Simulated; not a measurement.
Input:
A basis named .json is the Basis Set Exchange file of that set.

Input:
```yaml
crystal:
  periodic: [false, false, false]
  atoms:
    - {symbol: B, position_ang: [-0.00000000, -0.00000000, -2.21817101]}
    - {symbol: I, position_ang: [0.00000000, 0.00000000, 0.20926142]}
basis:
  gaussian:
    orbitals: def2-QZVPP.json
    fitting: {mean_field: def2-universal-jkfit, correlation: def2-QZVPP-RIFIT.json}
total_charge: -1
magnetization: {spin_polarized: true, initial_magnetization: 1}
correlation: {method: mp2, electrons: outside_noble_gas}
```

Predict the final energy.

-321.52349 Eh (RI-MP2/def2-QZVPP). The basis has 139 functions.
